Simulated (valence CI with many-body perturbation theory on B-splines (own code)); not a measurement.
# Which ion has this spectrum?

A relativistic CI+MBPT calculation for an atom or ion with 40 electrons gives these levels (eV):

```
J  Parity       E     g
0    even   0.000      
1    even  36.299  1.50
4    even  42.459  1.06
2    even  43.716  1.19
3    even  45.220  1.11
0    even  76.891      
2    even  76.940  1.31
4    even  78.615  1.14
3    even  79.217  1.19
5    even  81.408  1.08
6    even  83.169  1.07
1    even  83.482  1.05
3    even  84.969  1.06
4    even  85.583  1.03
```

The energies are calculated, and their last digits are not significant.

(1) Which is it?
A. Rn46+
B. Fr47+
C. At45+
D. Ra48+

Results:

(1) A. Rn46+, ground level (4d3/2^4) J=0.

Run time: the calculation behind this took 2.3 min of wall time on one thread of Arm Neoverse V1. The host was shared with other jobs, which can slow a run.
